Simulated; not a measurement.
Input:

Input:
```yaml
crystal:
  periodic: [false, false, false]
  atoms:
    - {symbol: Si, position_ang: [-0.74371242, -0.15116740, -0.42968688]}
    - {symbol: C, position_ang: [-2.03954079, 1.09506329, -1.04453355]}
    - {symbol: C, position_ang: [-1.33039214, -0.86899610, 1.20515950]}
    - {symbol: N, position_ang: [0.77737378, 0.58103867, -0.27519270]}
    - {symbol: Si, position_ang: [2.31508204, -0.17003102, 0.44341907]}
    - {symbol: H, position_ang: [-0.81527723, -1.28358912, -1.41919376]}
    - {symbol: H, position_ang: [-3.01645314, 0.62096179, -1.18111045]}
    - {symbol: H, position_ang: [-1.74356362, 1.52610553, -2.00553866]}
    - {symbol: H, position_ang: [-2.15510183, 1.91597253, -0.33143391]}
    - {symbol: H, position_ang: [-2.27357595, -1.41113421, 1.08619775]}
    - {symbol: H, position_ang: [-0.57314040, -1.55206745, 1.59276722]}
    - {symbol: H, position_ang: [-1.46964826, -0.07651259, 1.94514050]}
    - {symbol: H, position_ang: [0.98517361, 1.33087599, -0.91587018]}
    - {symbol: H, position_ang: [1.82225486, -0.34569699, 1.89679918]}
    - {symbol: H, position_ang: [2.01813857, -1.65181168, 0.10258508]}
basis:
  gaussian:
    orbitals: def2-TZVPD
hamiltonian:
  xc: {name: LC-wPBE}
total_charge: -1
output: {forces: true}
```

Question: Which total energy does the run end on?

Answer: -715.84081 Eh (LC-wPBE/def2-TZVPD). The basis has 287 functions.

It need not be the lowest isomer of its formula. Whether it binds its extra electron was not tested at this geometry.
